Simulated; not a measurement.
A set of 12 reactions (isomerisation), with CCSD(T)/CBS values in kJ/mol:

```json
{"reaction": "`C=C1C=NC1C` → `C#CC(N)C=C`", "ΔE": "55.1"}
{"reaction": "`C1C[C@H]2CC[C@@H]1C2` → `CCC1C=CCC1`", "ΔE": "46.8"}
{"reaction": "`C=C1C=NC1C` → `Cc1ccc[nH]1`", "ΔE": "-184.7"}
{"reaction": "`CCC1=CCCC1` → `C[C@@]12CCC[C@@H]1C2`", "ΔE": "23.1"}
{"reaction": "`CCC1=CCCC1` → `CC=C1CCCC1`", "ΔE": "5.3"}
{"reaction": "`C=C1CCCCC1` → `CCC1C=CCC1`", "ΔE": "19.5"}
{"reaction": "`COBC=O` → `C=COBO`", "ΔE": "-170.4"}
{"reaction": "`CC1C=C1F` → `C=C1CC1F`", "ΔE": "-65.0"}
{"reaction": "`CNc1ccccc1` → `Cc1ccc(N)cc1`", "ΔE": "-35.3"}
{"reaction": "`C/C=C(\\C)CC` → `C=CC(C)CC`", "ΔE": "8.4"}
{"reaction": "`CNc1ccccc1` → `NCc1ccccc1`", "ΔE": "-9.8"}
{"reaction": "`C=C1C=NC1C` → `Cn1cccc1`", "ΔE": "-154.6"}
```

Gas-phase electronic energies from the program, PBE0-D4/def2-TZVP geometries. CCSD(T)/CBS is the MP2 limit (def2-TZVPP, def2-QZVPP) plus CCSD(T) − MP2 in def2-TZVPP, frozen cores. Functionals use def2-TZVPP. One conformer a species, not always the lowest.

Q: Give the mean, mean absolute and largest difference (level minus CCSD(T)/CBS, kJ/mol) for: PBE-D4, r2SCAN-D4, ωB97M-V, B2PLYP, PBE, PBE0, HF/def2-TZVPP, MP2/def2-TZVPP, SCS-MP2/def2-TZVPP, CCSD/def2-TZVPP, CCSD(T)/def2-TZVPP, HF/def2-QZVPP, MP2/CBS(def2), CCSD/CBS(def2). (Best estimate.)

A: the program gave:
```json
{"level": "PBE-D4", "mean": "2.7", "mean absolute": "7.5", "largest": "27.5"}
{"level": "r2SCAN-D4", "mean": "-0.8", "mean absolute": "7.5", "largest": "19.5"}
{"level": "ωB97M-V", "mean": "-0.5", "mean absolute": "3.8", "largest": "-8.2"}
{"level": "B2PLYP", "mean": "-0.7", "mean absolute": "4.8", "largest": "-12.7"}
{"level": "PBE", "mean": "2.5", "mean absolute": "7.7", "largest": "26.1"}
{"level": "PBE0", "mean": "0.4", "mean absolute": "8.3", "largest": "24.8"}
{"level": "HF/def2-TZVPP", "mean": "0.2", "mean absolute": "8.4", "largest": "-23.8"}
{"level": "MP2/def2-TZVPP", "mean": "-3.3", "mean absolute": "7.0", "largest": "-22.9"}
{"level": "SCS-MP2/def2-TZVPP", "mean": "0.7", "mean absolute": "2.2", "largest": "7.9"}
{"level": "CCSD/def2-TZVPP", "mean": "1.3", "mean absolute": "2.0", "largest": "6.5"}
{"level": "CCSD(T)/def2-TZVPP", "mean": "1.8", "mean absolute": "2.0", "largest": "6.2"}
{"level": "HF/def2-QZVPP", "mean": "0.1", "mean absolute": "8.4", "largest": "-24.6"}
{"level": "MP2/CBS(def2)", "mean": "-5.2", "mean absolute": "8.5", "largest": "-27.5"}
{"level": "CCSD/CBS(def2)", "mean": "-0.5", "mean absolute": "0.9", "largest": "-4.5"}
```

The largest T1 diagnostic in the set is 0.015, for `COBC=O` (customary mark 0.02).

CCSD(T)/CBS is a level of theory with its own doubt, and the functionals carry their triple-zeta basis error, so these figures describe this set and don't rank the functionals.

Wall-clock times of runs on species here (10 to 19 atoms): PBE0-D4/def2-TZVPP single point (19 runs), 2.2 to 11 s each on 2 to 4 threads, plus one NVIDIA H100 GPU for 11 of the runs; r2SCAN-D4/def2-TZVPP single point (19 runs), 3.4 to 10 s each on 2 to 4 threads, plus one NVIDIA H100 GPU for 11 of the runs; B97M-V/def2-TZVPP single point (17 runs), 4.1 to 13 s each on 2 to 4 threads, plus one NVIDIA H100 GPU for 10 of the runs; MP2/def2-QZVPP single point (19 runs), 5.5 to 57 s each on 2 to 4 threads, plus one NVIDIA H100 GPU for 11 of the runs; PBE0-D4/def2-TZVP relaxation (19 runs), 11 to 54 s each on 2 to 4 threads, plus one NVIDIA H100 GPU for 11 of the runs; PBE0-D4/def2-TZVP vibrational analysis (7 runs), 2.3 to 4.7 min each on 2 to 4 threads. They ran on various AMD EPYC, Arm Neoverse and Intel Xeon processors. The hosts and some GPUs were shared, so the times are rough. The program was a development build.
